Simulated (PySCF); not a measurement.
The aim was a calculation of CH$_{4}$ClFOSi (SMILES CO[SiH](F)Cl), singlet, at a GFN2-xTB geometry with CASSCF(6,8)/STO-3G run with PySCF.

Input for PySCF:
```python
from pyscf import gto, scf, mcscf
import numpy

mol = gto.M(
    atom='''
Si    0.12559811    0.18220390    0.47175699
F     0.05311132    1.74539152    0.08662478
Cl    1.74810392   -0.62734793   -0.31760481
O    -1.08753614   -0.58202506   -0.24898703
C    -2.47312405   -0.36338892   -0.21342974
H     0.08888454    0.18809852    1.91762591
H    -2.70483510    0.68792248   -0.38988432
H    -2.87653535   -0.66037598    0.75621067
H    -2.92262276   -0.97357466   -0.99641679
''',
    basis='sto-3g',
    verbose=4,
)

mf = scf.RHF(mol)
mf.kernel()
mc = mcscf.CASSCF(mf, 8, 6)
mc.fix_spin_(ss=0.0)
mc.max_cycle_macro = 1
mc.kernel()
occ = numpy.linalg.eigvalsh(mc.fcisolver.make_rdm1(mc.ci, mc.ncas, mc.nelecas))[::-1]
ss = mc.fcisolver.spin_square(mc.ci, mc.ncas, mc.nelecas)[0]
print('natural occupations', occ.round(4), ' <S^2>', round(ss, 4))
```

What the program printed (banner, timings and long lists left out):

```
max_cycle_macro = 1
max_cycle_micro = 4
conv_tol = 1e-07
conv_tol_grad = None
orbital rotation max_stepsize = 0.02
orbital rotation threshold for CI restart = 0.01
augmented hessian ah_max_cycle = 30
augmented hessian ah_conv_tol = 1e-12
augmented hessian ah_linear dependence = 1e-14
augmented hessian ah_level shift = 1e-08
augmented hessian ah_start_tol = 2.5
augmented hessian ah_start_cycle = 3
augmented hessian ah_grad_trust_region = 3
kf_trust_region = 3
kf_interval = 4
ci_response_space = 4
ci_grad_trust_region = 3
with_dep4 0
natorb = False
canonicalization = True
sorting_mo_energy = False
ao2mo_level = 2
internal_rotation = False
******** <class 'pyscf.fci.addons.SpinPenaltyFCISolver'> ********
max. cycles = 50
conv_tol = 1e-08
davidson only = True
linear dependence = 1e-12
level shift = 0.001
max iter space = 12
nroots = 1
pspace_size = 400
spin = None
CASCI E = -951.891455050032  S^2 = 0.0000000
Set conv_tol_grad to 0.000316228
macro iter   1 ( 21 JK    4 micro), CASSCF E = -951.901623038471  dE = -1.01679884e-02  S^2 = 0.0000000
               |grad[o]|=0.0142  |grad[c]|=0.0216  |ddm|=0.0416  |maxRot[o]|=0.268
1-step CASSCF not converged,   1 macro ( 21 JK   4 micro) steps
CASSCF canonicalization
Density matrix diagonal elements [1.99338695e+00 1.98969001e+00 1.99147276e+00 2.73690662e-03
 6.34769019e-03 1.25417511e-02 3.56463389e-03 2.59306400e-04]
CASSCF energy = -951.901623038471
CASCI E = -951.901623038471  E(CI) = -7.71729412624552  S^2 = 0.0000000
natural occupations [1.9979e+00 1.9908e+00 1.9861e+00 1.4100e-02 7.0000e-03 3.6000e-03
 4.0000e-04 1.0000e-04]  <S^2> 0.0
```

Q: Diagnose this run.

A: max_cycle_macro is too small. The run doesn't converge: `1-step CASSCF not converged,   1 macro ( 21 JK   4 micro) steps`. Mend: leave the default.
```diff
 mc.fix_spin_(ss=0.0)
-mc.max_cycle_macro = 1
 mc.kernel()
```
The mended run converges to -951.93837 Eh.
